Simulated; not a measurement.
Species: As7+. Configuration: [Ar] 3d8 (the NIST ground configuration).

Method: Dirac Kohn-Sham, LDA (Slater exchange, Perdew-Wang correlation), spin-unpolarised, spherical densities, point nucleus; open shells fill j = l - 1/2 first; computed with a radial shooting solver on a logarithmic mesh with Libxc functionals.

Energy parts (eV):
total: -60996.055
kinetic: 62366.428
electron-nucleus: -143855.066
Hartree: 22572.591
exchange-correlation: -2080.008

Orbitals (lengths in bohr, moments of r in powers of bohr):
orbital  occ.  eigenvalue (eV)     <r^2>   <1/r>  small-component weight
1s1/2       2        -11832.45  0.002793   33.42                1.42e-02
2s1/2       2        -1621.248   0.04854   7.406                2.78e-03
2p1/2       2        -1464.601   0.03749   7.377                2.77e-03
2p3/2       4        -1428.100   0.03896   7.162                2.71e-03
3s1/2       2        -318.3385    0.3953   2.445                6.78e-04
3p1/2       2        -265.2879    0.4090   2.338                6.34e-04
3p3/2       4        -259.9273    0.4218   2.288                6.19e-04
3d3/2       4        -168.4311    0.4510   2.059                5.17e-04
3d5/2       4        -167.5769    0.4555   2.047                5.13e-04
4s1/2       0        -106.2006     2.313  0.9516                1.75e-04
4p1/2       0         -90.9594     2.670  0.8807                1.57e-04
4p3/2       0         -89.9758     2.726  0.8697                1.55e-04

The highest occupied level is 3d5/2 at -167.58 eV. For comparison, the ionisation energy in NIST's Atomic Spectra Database is 180 eV (theoretical). In exact Kohn-Sham theory the highest level is minus the ionisation energy, but local and semilocal functionals leave it too shallow, through self-interaction and a potential that decays too fast; potentials with the right tail come closer. Summed over all electrons, <r^2> = 7.255 bohr^2, which gives a Langevin (diamagnetic) susceptibility term of -5.75 x 10^-6 cm^3/mol. The density falls to 0.001 e/bohr^3 at r = 1.94 bohr.

Beside tabulated values, note that spin-unpolarised runs miss the spin-polarisation part of the exchange energy of open shells.

The calculation behind this took 0.12 s on one thread (processor not recorded).
